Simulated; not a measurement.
Program: an electronic-structure code. Geometries: PBE0-D4/def2-TZVP. ΔE: electronic, gas phase. CBS: MP2 limit from def2 TZ/QZ plus the TZ coupled-cluster correction, frozen cores. Functionals use def2-TZVPP. B3LYP here is the variant with VWN-RPA as its local correlation; programs differ in this. def2 core potentials past Kr. For In outer-core shells are correlated without core-valence functions, which leaves a few kJ/mol of doubt a bond. One conformer a species, not always the lowest.

Consider the redistribution: `C[SiH](F)[InH2]` + `[SiH3]N[SiH](Cl)Cl` → `C[SiH](F)N[SiH](Cl)Cl` + `[SiH3][InH2]`.

`C[SiH](F)[InH2]`:

Cartesian coordinates in Å:
```
C 0.535 0.572 -1.452
Si 0.592 0.375 0.403
F 0.521 1.849 1.059
In -1.291 -1.116 1.360
H 1.349 1.218 -1.792
H 0.649 -0.404 -1.933
H -0.410 1.007 -1.784
H 1.927 -0.179 0.782
H -1.481 -2.738 0.776
H -2.391 -0.584 2.582
```

`[SiH3]N[SiH](Cl)Cl`:

Cartesian coordinates in Å:
```
Si -0.070 1.183 -1.109
N -0.553 -0.196 -0.172
Si 0.287 -0.939 1.102
Cl -1.004 -1.401 2.619
Cl 1.170 -2.700 0.539
H 0.192 0.815 -2.525
H 1.172 1.706 -0.490
H -1.129 2.225 -1.091
H -1.404 -0.659 -0.465
H 1.338 -0.033 1.592
```

`C[SiH](F)N[SiH](Cl)Cl`:

Z-matrix (Å, degrees):
```
C
Si 1 1.848
H 1 1.093 2 111.4
H 1 1.092 2 110.1 3 119.3
H 1 1.092 2 111.0 3 -120.7
F 2 1.602 1 108.3 3 -60.7
N 2 1.724 1 110.2 3 59.8
H 2 1.481 1 114.2 3 -178.1
Si 7 1.701 2 129.2 1 -18.6
H 7 1.012 2 116.0 1 158.8
Cl 9 2.041 7 108.4 2 -158.9
Cl 9 2.050 7 112.5 2 82.1
H 9 1.472 7 111.7 2 -37.5
```

`[SiH3][InH2]`:

Z-matrix (Å, degrees):
```
Si
In 1 2.575
H 1 1.491 2 110.1
H 1 1.488 2 113.2 3 -120.7
H 1 1.491 2 110.5 3 118.3
H 2 1.730 1 119.9 3 -61.8
H 2 1.729 1 122.1 3 118.0
```

```tsv
level	ΔE (kJ/mol)
B3LYP-D4	-42.8
PBE0	-42.6
SCS-MP2/def2-TZVPP	-41.2
CCSD/def2-TZVPP	-44.6
```

(1) What does CCSD(T)/CBS give? (Best estimate.)

Largest T1 diagnostic among the species: 0.014.

## Answers

(1) The calculation gave: -43.3 kJ/mol. The listed levels differ from it by 0.5, 0.7, 2.1, -1.3 kJ/mol.

In def2-TZVPP, CCSD(T) changes the Hartree–Fock value by −5.4 kJ/mol (the triples alone add −0.7 kJ/mol) and MP2 changes it by −4.3 kJ/mol. The D4 term adds −4.6 kJ/mol with B3LYP and −2.8 kJ/mol with PBE0; it sums over pairs of atoms, weighted by their polarisabilities, and B3LYP, whose exchange is more repulsive, gets the larger term.

CCSD(T)/CBS has its own doubt, a few kJ/mol and more with outer-core shells, so smaller differences from it don't rank the levels.

Wall times of runs on species here (7 to 13 atoms): PBE0-D4/def2-TZVPP single point (4 runs), 1.1 to 8 s each on 2 to 4 threads, plus one NVIDIA H100 GPU for one of the runs; B3LYP-D4/def2-TZVPP single point (4 runs), 2.1 to 17 s each on 2 to 4 threads, plus one NVIDIA H100 GPU for one of the runs; PBE0-D4/def2-TZVP relaxation (4 runs), 11 s to 1.7 min each on 2 to 4 threads, plus one NVIDIA H100 GPU for one of the runs; CCSD(T)/def2-TZVPP single point (4 runs), 17 s to 3 min each on 2 to 4 threads, plus one NVIDIA H100 GPU for one of the runs; PBE0-D4/def2-TZVP vibrational analysis (3 runs), 37 s to 2.9 min each on 2 to 4 threads. They ran on various AMD EPYC and Arm Neoverse processors (where recorded). Some hosts and some GPUs were shared with other jobs. The program was a development build.
